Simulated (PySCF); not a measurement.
Working out the ionisation energy of At

At [Xe] 4f14 5d10 6s2 6p5 (2P) → At⁺ [Xe] 4f14 5d10 6s2 6p4 (3P). All numbers are calculated (PySCF 2.14, a scalar-relativistic core potential, in def2-QZVPPD with the def2 core potential (60 electrons)). Frozen: 5s2 5p6 5d10. Energies in hartree (1 hartree = 27.21139 eV):

```
            part   At (lower)  At⁺ (upper)
             UHF  -261.361369  -261.031658
CCSD correlation    -0.130765    -0.099790
             (T)    -0.004534    -0.002837
```

Q: What does Hartree-Fock give?

A: (-261.031658) − (-261.361369) = 0.329711 hartree = 8.972 eV.

Q: What do CCSD and CCSD(T) give?

A: The CCSD correlation energies differ by 0.030975 hartree = 0.843 eV and the triples by 0.001697 hartree = 0.046 eV, so CCSD gives 9.815 eV and CCSD(T) 9.861 eV.

Reference: 9.318 eV (measured; NIST Atomic Spectra Database, ionization energies), between the lowest levels; spin-orbit coupling is absent from the calculation.

What remains against the reference includes basis incompleteness, the frozen core and higher excitations.
